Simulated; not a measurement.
Reactions of H$_{9}$NSi$_{3}$ (`N[SiH]([SiH3])[SiH3]`).

Isolated molecules relaxed with PBE0-D4/def2-TZVP; ΔE leaves out vibrations. CCSD(T)/CBS is the MP2 limit (def2-TZVPP, def2-QZVPP) plus CCSD(T) − MP2 in def2-TZVPP, frozen cores. This one scheme is used for every species. Functionals use def2-TZVPP. def2 core potentials past Kr. For In, Sc outer-core shells are correlated without core-valence functions, which leaves a few kJ/mol of doubt a bond. Scalar relativity is left out up to krypton. Each species was taken in one conformer, which may not be the lowest.

```tsv
reaction	PBE0-D4 (kcal/mol)	HF/CBS(def2) (kcal/mol)	CCSD(T)/CBS(def2) (kcal/mol)
`N[SiH]([SiH3])[SiH3]` + `C=C` → `C=C[SiH]([SiH3])[SiH3]` + NH₃	6.8	11.4	7.6
`N[SiH]([SiH3])[SiH3]` + `[OH][In]([OH])[Cl]` → `[OH][In]([Cl])[O][SiH3]` + `N[SiH2][SiH3]`	-18.0	-31.1	-23.2
`N[SiH]([SiH3])[SiH3]` + `[NH2][Sc]([OH])[OH]` → `[NH2][Sc]([OH])[O][SiH3]` + `N[SiH2][SiH3]`	-22.0	-34.9	-26.6
`N[SiH]([SiH3])[SiH3]` + NH₃ → `N[SiH](N)[SiH3]` + SiH₄	-10.6	-18.5	-13.6
```

Largest T1 diagnostic: 0.016, for `[OH][In]([OH])[Cl]`.

Wall times of runs on species here: PBE0-D4/def2-TZVP vibrational analysis (8 runs), 7.5 s to 4.5 min each. They ran on 2 to 4 threads of various AMD EPYC and Arm Neoverse processors (where recorded), plus one NVIDIA H100 GPU for one of the runs. Some shared hosts and GPUs; development build.
